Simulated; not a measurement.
The numbers below are computed, except where a source is named.
The protactinium ion Pa3+, 88 electrons, occupied as [Rn] 5f2 (the NIST ground configuration). Code: a radial shooting solver on a logarithmic mesh with Libxc functionals. Model: scalar-relativistic Kohn-Sham, SCAN, spin-polarised, spherical densities, finite nucleus; open shells are filled with parallel spins first (spin-orbit coupling, left out, can overturn this in heavy ions); meta-GGA in the generalised Kohn-Sham scheme; Fermi nuclear charge, rms radius 5.6995 fm.

Local quantities along the radius. ELF = 1/(1 + alpha^2) is the electron localisation function; alpha = (tau - tau_W)/tau_unif compares the Pauli kinetic energy density with that of the uniform gas (summed over spins). tau is taken from the large components.

```
   r/bohr * ELF (the largest magnitude, 1, reaches the edge; | marks zero)
0.0005511 |                                                      *
0.0006365 |                                                      *
 0.000741 |                                                      *
0.0008558 |                                                      *
0.0009883 |                                                      *
 0.001151 |                                                      *
 0.001329 |                                                      *
 0.001547 |                                                      *
 0.001786 |                                                      *
 0.002063 |                                                      *
 0.002402 |                                                      *
 0.002774 |                                                      *
 0.003204 |                                                      *
 0.003729 |                                                      *
 0.004307 |                                                      *
 0.004974 |                                                      *
 0.005791 |                                                     *
 0.006688 |                                                     *
 0.007785 |                                                    *
 0.008991 |                                                 *
  0.01038 |                                             *
  0.01209 |                                      *
  0.01396 |                             *
  0.01612 |                      *
  0.01877 |                  *
  0.02168 |                  *
  0.02503 |                       *
  0.02914 |                              *
  0.03366 |                                    *
  0.03918 |                                        *
  0.04525 |                                       *
  0.05226 |                                   *
  0.06084 |                          *
  0.07026 |                   *
  0.08115 |                   *
  0.09447 |                          *
   0.1091 |                                  *
    0.127 |                                      *
   0.1467 |                                   *
   0.1694 |                         *
   0.1972 |                *
   0.2278 |                   *
    0.263 |                              *
   0.3062 |                                      *
   0.3536 |                                      *
   0.4084 |                               *
   0.4754 |                   *
   0.5491 |                 *
   0.6392 |                         *
   0.7382 |                                  *
   0.8526 |                                  *
   0.9925 |                          *
    1.146 |                    *
    1.324 |                     *
    1.541 |                            *
     1.78 |                                   *
    2.055 |                                   *
    2.393 |                             *
    2.763 |                 *
    3.217 |     *
    3.715 |*
    4.291 *
    4.995 *
    5.769 *
```

On this mesh the ELF has minima near r = 0.019, 0.081, 0.20, 0.55, 1.1 bohr, which separate the shells, and maxima near 0.039 (0.74), 0.13 (0.71), 0.31 (0.70), 0.74 (0.64), 2.1 (0.66).

The calculation behind this took 0.44 s on one thread of Arm Neoverse N1. The host was shared with other jobs.
